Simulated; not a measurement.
Species: Si29H34(OH)2 nanodot, groups spread as far apart as possible (charge 0, multiplicity 1).

Method: PBE-D3(BJ)/def2-SVP. No frequencies were computed at this level.

Input:
```yaml
crystal:
  periodic: [false, false, false]
  atoms:
    - { symbol: Si, position_ang: [0.004527, -0.001866, -0.031567] }
    - { symbol: Si, position_ang: [-1.372431, -1.387623, 1.378592] }
    - { symbol: Si, position_ang: [-1.400641, 1.381193, -1.442758] }
    - { symbol: Si, position_ang: [1.384588, -1.410372, -1.440863] }
    - { symbol: Si, position_ang: [1.390883, 1.385773, 1.381552] }
    - { symbol: Si, position_ang: [-2.678946, -2.736406, -0.099117] }
    - { symbol: Si, position_ang: [-2.750118, -0.078164, -2.751426] }
    - { symbol: Si, position_ang: [-2.72572, 0.061525, 2.697719] }
    - { symbol: Si, position_ang: [-2.715451, 2.731466, 0.009616] }
    - { symbol: Si, position_ang: [-0.066606, -2.765572, -2.752098] }
    - { symbol: Si, position_ang: [0.069396, -2.715049, 2.728126] }
    - { symbol: Si, position_ang: [0.037288, 2.713085, -2.794761] }
    - { symbol: Si, position_ang: [-0.046343, 2.736209, 2.715293] }
    - { symbol: Si, position_ang: [2.723493, -2.726422, 0.019601] }
    - { symbol: Si, position_ang: [2.723286, 0.031226, -2.783378] }
    - { symbol: Si, position_ang: [2.756795, -0.041385, 2.708278] }
    - { symbol: Si, position_ang: [2.671575, 2.680066, -0.133793] }
    - { symbol: Si, position_ang: [-4.104048, -1.498324, -1.488751] }
    - { symbol: Si, position_ang: [-4.079983, 1.492056, 1.441568] }
    - { symbol: Si, position_ang: [-1.474648, -4.154319, -1.510607] }
    - { symbol: Si, position_ang: [-1.49131, -1.50464, -4.105515] }
    - { symbol: Si, position_ang: [-1.479645, 1.479516, 4.067671] }
    - { symbol: Si, position_ang: [-1.456191, 4.089385, 1.433689] }
    - { symbol: Si, position_ang: [1.476901, -4.078495, 1.458629] }
    - { symbol: Si, position_ang: [1.50673, -1.46329, 4.075544] }
    - { symbol: Si, position_ang: [1.462476, 1.448753, -4.143691] }
    - { symbol: Si, position_ang: [1.46196, 4.089975, -1.561807] }
    - { symbol: Si, position_ang: [4.095387, -1.462687, 1.425209] }
    - { symbol: Si, position_ang: [4.089396, 1.470068, -1.553494] }
    - { symbol: H, position_ang: [-3.606765, 0.786471, -3.59066] }
    - { symbol: H, position_ang: [-3.591984, -0.816906, 3.521975] }
    - { symbol: H, position_ang: [-3.565364, 3.581874, -0.851084] }
    - { symbol: H, position_ang: [0.814811, -3.584524, -3.610832] }
    - { symbol: H, position_ang: [-0.803786, -3.554649, 3.577899] }
    - { symbol: H, position_ang: [-0.833095, 3.55693, -3.640748] }
    - { symbol: H, position_ang: [0.802465, 3.584209, 3.578919] }
    - { symbol: H, position_ang: [3.569974, -3.577518, -0.844113] }
    - { symbol: H, position_ang: [3.577628, -0.830565, -3.627135] }
    - { symbol: H, position_ang: [3.609856, 0.821515, 3.552751] }
    - { symbol: H, position_ang: [-4.863167, -2.391116, -2.386943] }
    - { symbol: H, position_ang: [-5.19872, -0.817669, -0.782228] }
    - { symbol: H, position_ang: [-5.188213, 0.810223, 0.765598] }
    - { symbol: H, position_ang: [-4.800907, 2.398629, 2.354034] }
    - { symbol: H, position_ang: [-2.375274, -4.862211, -2.442125] }
    - { symbol: H, position_ang: [-0.762409, -5.267107, -0.875277] }
    - { symbol: H, position_ang: [-2.401095, -2.406385, -4.834675] }
    - { symbol: H, position_ang: [-0.813937, -0.810619, -5.204298] }
    - { symbol: H, position_ang: [-2.39537, 2.375111, 4.79729] }
    - { symbol: H, position_ang: [-0.809456, 0.771781, 5.161734] }
    - { symbol: H, position_ang: [-2.36293, 4.837501, 2.324864] }
    - { symbol: H, position_ang: [-0.753662, 5.171293, 0.738048] }
    - { symbol: H, position_ang: [0.782303, -5.171246, 0.774225] }
    - { symbol: H, position_ang: [2.39171, -4.807299, 2.357123] }
    - { symbol: H, position_ang: [0.823692, -0.780742, 5.177817] }
    - { symbol: H, position_ang: [2.412199, -2.376478, 4.795909] }
    - { symbol: H, position_ang: [0.776502, 0.761793, -5.240168] }
    - { symbol: H, position_ang: [2.367577, 2.358369, -4.870562] }
    - { symbol: H, position_ang: [0.796442, 5.227434, -0.913956] }
    - { symbol: H, position_ang: [2.393529, 4.795095, -2.470068] }
    - { symbol: H, position_ang: [4.847018, -2.362102, 2.320416] }
    - { symbol: H, position_ang: [5.174183, -0.766879, 0.717618] }
    - { symbol: H, position_ang: [5.230008, 0.818202, -0.897738] }
    - { symbol: H, position_ang: [4.789462, 2.403046, -2.464562] }
    - { symbol: O, position_ang: [-3.522524, -3.804006, 0.827343] }
    - { symbol: H, position_ang: [-4.196428, -3.542432, 1.446385] }
    - { symbol: O, position_ang: [3.508043, 3.524722, 1.008765] }
    - { symbol: H, position_ang: [4.165586, 4.181172, 0.8006] }
basis:
  gaussian: { orbitals: def2-svp }
hamiltonian:
  xc: pbe
  dispersion: d3bj
relax:
  max_steps: 150
  f_tol: 0.02
scf:
  lower_state_search: "off"
```

Output:

```
[...]
these checks for a lower state are left out or cut short: stability, starts, cluster_reference, orbital_swaps, neighbouring_geometries, increment
8058 factors; their error is unknown
mean field evaluation 32: about -232946.8528 eV, gradient 7.4e-1 eV
mean field -232945.95429041 eV, -8560.6059237335 hartree, gradient 2.7e-6 eV, S^2 0.000000; 0 other end points of the search recorded, 0 dependent functions left out
reference -232945.95438903 eV, -8560.6059273577 hartree; 229, 229 occupied and 501, 501 virtual orbitals, 8058 factors
relax step   2: F+E_penalty+E_count = -232951.27055744 eV  Δ(F+E_penalty+E_count) = -1.007e0 eV  max|allowed force component| = 7.618e-1 eV/Å  Δτ_max = 0.1947 Å  (23 SCF iters, accepted)
these checks for a lower state are left out or cut short: stability, starts, cluster_reference, orbital_swaps, neighbouring_geometries, increment
8058 factors; their error is unknown
mean field -232946.07603683 eV, -8560.6103978322 hartree, gradient 2.3e-6 eV, S^2 0.000000; 0 other end points of the search recorded, 0 dependent functions left out
reference -232946.07613598 eV, -8560.6104014757 hartree; 229, 229 occupied and 501, 501 virtual orbitals, 8058 factors
relax step   3: F+E_penalty+E_count = -232951.39246339 eV  Δ(F+E_penalty+E_count) = -1.219e-1 eV  max|allowed force component| = 4.603e-1 eV/Å  Δτ_max = 0.1220 Å  (21 SCF iters, accepted)
these checks for a lower state are left out or cut short: stability, starts, cluster_reference, orbital_swaps, neighbouring_geometries, increment
8058 factors; their error is unknown
mean field -232946.10167645 eV, -8560.6113400709 hartree, gradient 1.8e-6 eV, S^2 0.000000; 0 other end points of the search recorded, 0 dependent functions left out
reference -232946.10177542 eV, -8560.6113437077 hartree; 229, 229 occupied and 501, 501 virtual orbitals, 8058 factors
relax step   4: F+E_penalty+E_count = -232951.42434449 eV  Δ(F+E_penalty+E_count) = -3.188e-2 eV  max|allowed force component| = 3.338e-1 eV/Å  Δτ_max = 0.1132 Å  (21 SCF iters, accepted)
these checks for a lower state are left out or cut short: stability, starts, cluster_reference, orbital_swaps, neighbouring_geometries, increment
8058 factors; their error is unknown
mean field -232946.11080408 eV, -8560.6116755049 hartree, gradient 2.3e-6 eV, S^2 0.000000; 0 other end points of the search recorded, 0 dependent functions left out
reference -232946.11090277 eV, -8560.6116791316 hartree; 229, 229 occupied and 501, 501 virtual orbitals, 8058 factors
relax step   5: F+E_penalty+E_count = -232951.44133207 eV  Δ(F+E_penalty+E_count) = -1.699e-2 eV  max|allowed force component| = 1.040e-1 eV/Å  Δτ_max = 0.1741 Å  (21 SCF iters, accepted)
these checks for a lower state are left out or cut short: stability, starts, cluster_reference, orbital_swaps, neighbouring_geometries, increment
8058 factors; their error is unknown
mean field evaluation 64: about -232946.1125 eV, gradient 8.4e-4 eV
mean field -232946.11248553 eV, -8560.6117372971 hartree, gradient 2.6e-6 eV, S^2 0.000000; 0 other end points of the search recorded, 0 dependent functions left out
reference -232946.11258434 eV, -8560.6117409284 hartree; 229, 229 occupied and 501, 501 virtual orbitals, 8058 factors
relax step   6: F+E_penalty+E_count = -232951.44262751 eV  Δ(F+E_penalty+E_count) = -1.295e-3 eV  max|allowed force component| = 5.050e-2 eV/Å  Δτ_max = 0.1948 Å  (21 SCF iters, accepted)
these checks for a lower state are left out or cut short: stability, starts, cluster_reference, orbital_swaps, neighbouring_geometries, increment
8058 factors; their error is unknown
mean field -232946.11435872 eV, -8560.6118061354 hartree, gradient 1.6e-6 eV, S^2 0.000000; 0 other end points of the search recorded, 0 dependent functions left out
reference -232946.11445746 eV, -8560.6118097643 hartree; 229, 229 occupied and 501, 501 virtual orbitals, 8058 factors
relax step   7: F+E_penalty+E_count = -232951.44512608 eV  Δ(F+E_penalty+E_count) = -2.499e-3 eV  max|allowed force component| = 2.305e-2 eV/Å  Δτ_max = 0.0830 Å  (21 SCF iters, accepted)
these checks for a lower state are left out or cut short: stability, starts, cluster_reference, orbital_swaps, neighbouring_geometries, increment
8058 factors; their error is unknown
mean field -232946.11484879 eV, -8560.6118241455 hartree, gradient 2.7e-6 eV, S^2 0.000000; 0 other end points of the search recorded, 0 dependent functions left out
reference -232946.11494753 eV, -8560.6118277738 hartree; 229, 229 occupied and 501, 501 virtual orbitals, 8058 factors
relax step   8: F+E_penalty+E_count = -232951.44552570 eV  Δ(F+E_penalty+E_count) = -3.996e-4 eV  max|allowed force component| = 3.309e-3 eV/Å  Δτ_max = 0.0319 Å  (21 SCF iters, accepted)
these checks for a lower state are left out or cut short: stability, starts, cluster_reference, orbital_swaps, neighbouring_geometries, increment
8058 factors; their error is unknown
mean field -232946.11484501 eV, -8560.6118240064 hartree, gradient 2.8e-6 eV, S^2 0.000000; 0 other end points of the search recorded, 0 dependent functions left out
reference -232946.11494371 eV, -8560.6118276335 hartree; 229, 229 occupied and 501, 501 virtual orbitals, 8058 factors
relax step   9: F+E_penalty+E_count = -232951.44564553 eV  Δ(F+E_penalty+E_count) = -1.198e-4 eV  max|allowed force component| = 4.104e-2 eV/Å  Δτ_max = 0.0456 Å  (21 SCF iters, accepted)
these checks for a lower state are left out or cut short: stability, starts, cluster_reference, orbital_swaps, neighbouring_geometries, increment
8058 factors; their error is unknown
mean field -232946.11511231 eV, -8560.6118338295 hartree, gradient 1.5e-6 eV, S^2 0.000000; 0 other end points of the search recorded, 0 dependent functions left out
reference -232946.11521100 eV, -8560.6118374562 hartree; 229, 229 occupied and 501, 501 virtual orbitals, 8058 factors
relax step  10: F+E_penalty+E_count = -232951.44567214 eV  Δ(F+E_penalty+E_count) = -2.661e-5 eV  max|allowed force component| = 3.307e-2 eV/Å  Δτ_max = 0.0040 Å  (15 SCF iters, accepted)
these checks for a lower state are left out or cut short: stability, starts, cluster_reference, orbital_swaps, neighbouring_geometries, increment
8058 factors; their error is unknown
mean field evaluation 96: about -232946.1145 eV, gradient 4.1e-1 eV
mean field -232946.11473526 eV, -8560.6118199732 hartree, gradient 1.6e-6 eV, S^2 0.000000; 0 other end points of the search recorded, 0 dependent functions left out
reference -232946.11483395 eV, -8560.6118236000 hartree; 229, 229 occupied and 501, 501 virtual orbitals, 8058 factors
relax step  11: F+E_penalty+E_count = -232951.44576710 eV  Δ(F+E_penalty+E_count) = -9.496e-5 eV  max|allowed force component| = 3.537e-3 eV/Å  Δτ_max = 0.0053 Å  (15 SCF iters, accepted)
Total energy: -232951.44586579 eV, -8560.8077354065 hartree
Atom 0 at     0.008739     0.001411    -0.059876 Å, force     0.001001     0.001426    -0.000668 eV/Å
Atom 1 at    -1.339482    -1.363516     1.295321 Å, force     0.000351     0.000274     0.000527 eV/Å
Atom 2 at    -1.362952     1.350044    -1.410929 Å, force     0.000160     0.000451    -0.000312 eV/Å
Atom 3 at     1.359189    -1.370920    -1.407727 Å, force    -0.000403    -0.000677     0.000023 eV/Å
Atom 4 at     1.354863     1.348915     1.317662 Å, force    -0.000791    -0.000459     0.000726 eV/Å
Atom 5 at    -2.699438    -2.781961    -0.018227 Å, force     0.001834    -0.003537    -0.001378 eV/Å
Atom 6 at    -2.748299    -0.026391    -2.732783 Å, force     0.000303     0.000922     0.000392 eV/Å
Atom 7 at    -2.726257    -0.008774     2.639567 Å, force    -0.000531    -0.000898    -0.000832 eV/Å
Atom 8 at    -2.695940     2.735511    -0.044068 Å, force     0.000324     0.000027    -0.000898 eV/Å
Atom 9 at    -0.018072    -2.725882    -2.760920 Å, force     0.001137    -0.000177    -0.000691 eV/Å
Atom 10 at     0.007876    -2.702286     2.692937 Å, force    -0.000731    -0.000236     0.001017 eV/Å
Atom 11 at    -0.005193     2.688313    -2.798224 Å, force    -0.000114    -0.000737     0.001296 eV/Å
Atom 12 at    -0.002839     2.692351     2.700396 Å, force     0.000965     0.000672     0.000308 eV/Å
Atom 13 at     2.711355    -2.733903    -0.036650 Å, force     0.000029    -0.000604    -0.000309 eV/Å
Atom 14 at     2.724876    -0.010300    -2.765288 Å, force    -0.000666     0.000613     0.000968 eV/Å
Atom 15 at     2.740002    -0.000516     2.666605 Å, force     0.000708     0.000984     0.000098 eV/Å
Atom 16 at     2.699293     2.732754    -0.025977 Å, force     0.000882     0.001437     0.000115 eV/Å
Atom 17 at    -4.078171    -1.515685    -1.468537 Å, force     0.000228    -0.000135    -0.001355 eV/Å
Atom 18 at    -4.075365     1.481775     1.402204 Å, force    -0.000431     0.000521     0.000053 eV/Å
Atom 19 at    -1.456575    -4.119381    -1.506953 Å, force    -0.000790     0.001448     0.001265 eV/Å
Atom 20 at    -1.498196    -1.477566    -4.109075 Å, force    -0.000499    -0.000351     0.000268 eV/Å
Atom 21 at    -1.490398     1.435856     4.036268 Å, force     0.000514    -0.000171     0.000445 eV/Å
Atom 22 at    -1.449227     4.073314     1.448944 Å, force     0.000111     0.000336    -0.000346 eV/Å
Atom 23 at     1.462299    -4.080220     1.446876 Å, force     0.000035     0.000086     0.000294 eV/Å
Atom 24 at     1.491647    -1.457049     4.040895 Å, force     0.000723     0.000238    -0.000116 eV/Å
Atom 25 at     1.473252     1.436837    -4.144313 Å, force    -0.000045     0.000118    -0.000515 eV/Å
Atom 26 at     1.438782     4.060503    -1.529442 Å, force    -0.000496     0.000051    -0.000213 eV/Å
Atom 27 at     4.086479    -1.477587     1.412699 Å, force    -0.000182    -0.000899     0.000147 eV/Å
Atom 28 at     4.059812     1.473487    -1.500800 Å, force     0.000069    -0.000079    -0.000144 eV/Å
Atom 29 at    -3.635435     0.849318    -3.588110 Å, force    -0.000316    -0.000006     0.000386 eV/Å
Atom 30 at    -3.607153    -0.909326     3.481091 Å, force    -0.000044     0.000319    -0.000224 eV/Å
Atom 31 at    -3.551798     3.613080    -0.928772 Å, force     0.000216     0.000062    -0.000122 eV/Å
Atom 32 at     0.860340    -3.588382    -3.638235 Å, force    -0.000130     0.000017    -0.000660 eV/Å
Atom 33 at    -0.889029    -3.553689     3.561712 Å, force    -0.000062     0.000239     0.000034 eV/Å
Atom 34 at    -0.886799     3.552965    -3.670066 Å, force     0.000237     0.000106    -0.000162 eV/Å
Atom 35 at     0.884167     3.538806     3.582144 Å, force    -0.000625    -0.000148     0.000796 eV/Å
Atom 36 at     3.568446    -3.608362    -0.923426 Å, force    -0.000128    -0.000263     0.000084 eV/Å
Atom 37 at     3.612403    -0.888109    -3.617758 Å, force     0.000052    -0.000142     0.000130 eV/Å
Atom 38 at     3.606705     0.895885     3.518729 Å, force     0.000443    -0.000039     0.000157 eV/Å
Atom 39 at    -4.718810    -2.470150    -2.449768 Å, force    -0.000213    -0.000285    -0.000007 eV/Å
Atom 40 at    -5.187804    -0.807650    -0.737969 Å, force    -0.000345     0.000172     0.000593 eV/Å
Atom 41 at    -5.194903     0.788896     0.675120 Å, force     0.000104    -0.000078    -0.000212 eV/Å
Atom 42 at    -4.692304     2.444756     2.389616 Å, force    -0.000331     0.000034     0.000052 eV/Å
Atom 43 at    -2.428034    -4.742871    -2.481208 Å, force     0.000314    -0.000008    -0.000307 eV/Å
Atom 44 at    -0.714355    -5.226897    -0.812297 Å, force     0.000145     0.000039    -0.000289 eV/Å
Atom 45 at    -2.467012    -2.454767    -4.732692 Å, force     0.000154     0.000012    -0.000157 eV/Å
Atom 46 at    -0.792356    -0.751378    -5.220556 Å, force    -0.000209     0.000583    -0.000054 eV/Å
Atom 47 at    -2.466010     2.406166     4.660377 Å, force     0.000066    -0.000017    -0.000220 eV/Å
Atom 48 at    -0.794610     0.699738     5.147580 Å, force    -0.000362    -0.000344     0.000027 eV/Å
Atom 49 at    -2.435555     4.691586     2.412272 Å, force    -0.000064     0.000051     0.000229 eV/Å
Atom 50 at    -0.720648     5.190330     0.754281 Å, force     0.000074    -0.000054     0.000342 eV/Å
Atom 51 at     0.740867    -5.196778     0.744529 Å, force    -0.000105     0.000235     0.000121 eV/Å
Atom 52 at     2.443728    -4.697620     2.415642 Å, force    -0.000138     0.000294    -0.000233 eV/Å
Atom 53 at     0.792119    -0.732599     5.158052 Å, force     0.000233     0.000276    -0.000061 eV/Å
Atom 54 at     2.461642    -2.435785     4.660914 Å, force    -0.000493    -0.000246     0.000126 eV/Å
Atom 55 at     0.768398     0.709688    -5.255632 Å, force     0.000106    -0.000228    -0.000273 eV/Å
Atom 56 at     2.441852     2.414146    -4.768424 Å, force     0.000339    -0.000131    -0.000318 eV/Å
Atom 57 at     0.700268     5.177790    -0.843581 Å, force    -0.000161     0.000229     0.000092 eV/Å
Atom 58 at     2.414845     4.694862    -2.496135 Å, force    -0.000093     0.000272    -0.000295 eV/Å
Atom 59 at     4.711247    -2.449522     2.386394 Å, force     0.000057     0.000083    -0.000143 eV/Å
Atom 60 at     5.199045    -0.774543     0.685216 Å, force    -0.000255    -0.000330    -0.000044 eV/Å
Atom 61 at     5.182582     0.767527    -0.790237 Å, force     0.000441    -0.000570    -0.000336 eV/Å
Atom 62 at     4.686651     2.441672    -2.480289 Å, force     0.000242     0.000453     0.000199 eV/Å
Atom 63 at    -3.575101    -3.830227     0.996147 Å, force    -0.000327     0.000921    -0.000252 eV/Å
Atom 64 at    -4.105033    -3.365038     1.669817 Å, force    -0.000733    -0.000809     0.002118 eV/Å
Atom 65 at     3.599105     3.658360     1.083494 Å, force    -0.000480    -0.000615    -0.001544 eV/Å
Atom 66 at     4.216782     4.289588     0.671046 Å, force    -0.001302    -0.000731     0.000261 eV/Å
Dipole moment:     0.089693     0.280175     0.004190 e Å
Checks for a lower state left out: stability, starts, cluster_reference, orbital_swaps, neighbouring_geometries, increment
```

Cost: around 24 core-minutes (rough).
